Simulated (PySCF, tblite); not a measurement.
Compound: C6H5F4N.
Cartesian coordinates in Å at the GFN2-xTB level; atoms count from 1:
```xyz
16
C6H5F4N angstrom
C      2.479   -0.384    0.074
C      1.113    0.208   -0.094
C      0.983    1.586    0.198
N      0.914    2.708    0.418
C      0.040   -0.469   -0.517
F      0.146   -1.774   -0.824
C     -1.348    0.070   -0.684
C     -2.198   -0.211    0.553
F     -2.393   -1.518    0.757
F     -3.409    0.349    0.447
F     -1.639    0.275    1.669
H      2.815   -0.253    1.102
H      3.187    0.128   -0.578
H      2.467   -1.443   -0.168
H     -1.328    1.151   -0.831
H     -1.838   -0.415   -1.533
```

Theory: PBE0/pcSseg-1 in PySCF (dipole) on a GFN2-xTB geometry, gas phase.

Take the most abundant isotopes and a rigid rotor. The values belong to one conformer with, in the numbering `[CH3:1]/[C:2]([C:3]#[N:4])=[C:5](\[F:6])[CH2:7][C:8]([F:9])([F:10])[F:11]`, C2–C5–C7–C8 -95°.

Problem. What are A, B and C (MHz)?

Solution. Ia = 312.02, Ib = 625.15, Ic = 812.38 u·Å²; 505379 MHz·u·Å²/I gives A = 1620, B = 808.4, C = 622.1 MHz.

Problem. What kind of rotor is it?

Solution. An asymmetric top. Ray's parameter κ = (2B − A − C)/(A − C) = -0.626; −1 is the prolate and +1 the oblate limit.

Problem. Is it planar, by Δ = Ic − Ia − Ib?

Solution. Not planar: Δ = Ic − Ia − Ib = -124.79 u·Å². For a rigid frame Δ = −2 Σ m c², so Σ m c² = 62.39 u·Å² lies off the ab plane: 8.47 from hydrogen and 53.92 from heavier atoms. The atom farthest from that plane is 1.79 Å away.

Problem. Where do the levels up to J = 5 lie, in K?

Solution. Above 0(0,0), as E/k:
J = 1: 1(0,1) 0.069, 1(1,1) 0.108, 1(1,0) 0.117
J = 2: 2(0,2) 0.205, 2(1,2) 0.236, 2(1,1) 0.263, 2(2,1) 0.380, 2(2,0) 0.381
J = 3: 3(0,3) 0.405, 3(1,3) 0.428, 3(1,2) 0.481, 3(2,2) 0.586, 3(2,1) 0.592, 3(3,1) 0.803, 3(3,0) 0.804
J = 4: 4(0,4) 0.668, 4(1,4) 0.682, 4(1,3) 0.771, 4(2,3) 0.859, 4(2,2) 0.878, 4(3,2) 1.080, 4(3,1) 1.081, 4(4,1) 1.382, 4(4,0) 1.382
J = 5: 5(0,5) 0.990, 5(1,5) 0.998, 5(1,4) 1.129, 5(2,4) 1.199, 5(2,3) 1.239, 5(3,3) 1.427, 5(3,2) 1.431, 5(4,2) 1.728, 5(4,1) 1.729, 5(5,1) 2.116, 5(5,0) 2.116
Those of J = 1 are B + C, A + C and A + B.

Problem. Predict some low-J microwave lines.

Solution. The dipole components are |μa| = 1.02 D, |μb| = 2.85 D, |μc| = 1.13 D. The squared components, which scale the intensities, stand as 0.13 : 1.00 : 0.16 (a : b : c). Some lines, for components of 0.1 D or more:

```csv
type,branch,"J(Ka,Kc)",MHz,lower level (cm⁻¹)
a,Q,"2(1,1) ← 2(1,2)",559,0.164
c,Q,"2(1,2) ← 2(0,2)",654,0.142
c,Q,"1(1,1) ← 1(0,1)",811,0.048
b,Q,"1(1,0) ← 1(0,1)",998,0.048
b,R,"1(1,1) ← 0(0,0)",2242,0.000
c,R,"1(1,0) ← 0(0,0)",2428,0.000
c,Q,"2(2,1) ← 2(1,1)",2434,0.183
b,Q,"2(2,0) ← 2(1,1)",2462,0.183
a,R,"2(1,2) ← 1(1,1)",2675,0.075
a,R,"2(0,2) ← 1(0,1)",2832,0.048
a,R,"2(1,1) ← 1(1,0)",3047,0.081
b,R,"2(1,2) ← 1(0,1)",3486,0.048
b,R,"2(2,1) ← 1(1,0)",5481,0.081
c,R,"2(2,1) ← 1(1,1)",5668,0.075
b,R,"2(2,0) ← 1(1,1)",5696,0.075
```

Problem. Estimate the classical rotational partition function at 10 K, 50 K and 100 K.

Solution. Point group C1, symmetry number σ = 1; q = (√π/σ)·√((kT/h)³/(ABC)), k/h = 20836.6 MHz/K: 5910 at 10 K, 66000 at 50 K, 187000 at 100 K.

Its GFN2-xTB frequencies are all real (lowest 28 cm⁻¹). These are rigid-rotor constants of the computed structure; measured ground-state constants (B0) also hold zero-point vibration. A rigid rotor knows nothing of internal rotation, which can split or shift real lines. Quadrupole hyperfine structure (14N) is left out.

Wall-clock with 16 atoms in the input: PBE0/pcSseg-1 NMR shielding in PySCF, 50 s, on one thread of Intel Xeon Platinum 8375C. The hosts were shared with other jobs, which can slow a run.
